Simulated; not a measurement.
Geometry (Å), basis def2-TZVPD:
```xyz
3

C      0.14389    -0.07978     1.14411
Br     0.90125     1.39283    -0.11631
Br    -0.92591    -1.37915    -0.07982
```

Output of a run of the program:

```
Functional definition: B97M-V
integrals: 0.09 GiB planned
1014 factors; their error is unknown
mean field: 0.83 GiB planned
mean field evaluation 1: about -141102.0751 eV, gradient 1.9e1 eV
mean field evaluation 2: about -141098.0465 eV, gradient 3.2e1 eV
mean field evaluation 4: about -141103.6970 eV, gradient 1.7e0 eV
mean field evaluation 8: about -141103.7150 eV, gradient 5.5e-2 eV
mean field evaluation 16: about -141103.7075 eV, gradient 8.8e-5 eV
mean field -141103.70754454 eV, -5185.4656087336 hartree, gradient 3.4e-5 eV, S^2 0.757444; 0 other end points of the search recorded, 0 dependent functions left out
the calculation of the forces begins
reference -141103.70762084 eV, -5185.4656115377 hartree; 39, 38 occupied and 112, 113 virtual orbitals, 1014 factors
Total energy: -141103.70762084 eV, -5185.4656115377 hartree
Atom 0 at     0.143889    -0.079781     1.144113 Å, force    -0.037786     0.020951    -0.300451 eV/Å
Atom 1 at     0.901246     1.392830    -0.116315 Å, force    -0.131100    -0.238030     0.153222 eV/Å
Atom 2 at    -0.925913    -1.379154    -0.079819 Å, force     0.168886     0.217079     0.147230 eV/Å
Dipole moment:    -0.037409     0.020742    -0.297455 e Å
```

Question: Write an input that produces this run.

Answer: One answer among several that fit: 
Input:
```yaml
crystal:
  periodic: [false, false, false]
  atoms:
    - {symbol: C, position_ang: [0.14388870, -0.07978109, 1.14411330]}
    - {symbol: Br, position_ang: [0.90124617, 1.39283035, -0.11631489]}
    - {symbol: Br, position_ang: [-0.92591281, -1.37915359, -0.07981882]}
basis:
  gaussian:
    orbitals: def2-TZVPD
hamiltonian:
  xc: {name: B97M-V}
total_charge: -1
magnetization: {spin_polarized: true, initial_magnetization: 1}
output: {forces: true}
```
